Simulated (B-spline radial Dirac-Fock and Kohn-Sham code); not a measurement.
## Cross section and asymmetry of the 5p1/2 subshell of Fr⁶⁺

System: francium as Fr⁶⁺, 1s2 2s2 2p6 3s2 3p6 3d10 4s2 4p6 4d10 4f14 5s2 5p6 5d10 6s2 6p1. The computed 5p1/2 threshold is 257.2 eV; without correlation, outer thresholds are uncertain by 1 to 2 eV. With an open shell the threshold is an average over the terms of the final ion.

Level of theory: independent-particle photoionisation in a Dirac-Hartree-Slater potential with a Latter tail, all multipoles, thresholds from Dirac-Fock ΔSCF; an atomic code on a B-spline grid. Interchannel coupling and autoionising resonances are not included, so magnitudes near threshold are approximate.

Q: How do σ and β run from threshold to 400 eV kinetic energy?

A: The cross section shows no minimum in this range. It is largest at the lowest energy, 0.0933 Mb. β ranges from -0.07 (at 130.9 eV) to 1.05.

```
kinetic energy (eV)  σ (Mb)      β
                1.5  0.0933   1.05
                2.3  0.0924   1.02
                3.7  0.0909   0.98
                5.7  0.0888   0.92
                9.0  0.0855   0.85
               14.0  0.0810   0.75
               21.9  0.0745   0.61
               34.2  0.0662   0.43
               53.5  0.0562   0.22
               83.7  0.0455   0.02
              130.9  0.0357  -0.07
              204.6  0.0281   0.06
              319.9  0.0224   0.42
```

Run: 8.8 s of CPU time on 1 thread of Neoverse-N1 (shared host), peak memory 0.45 GiB.
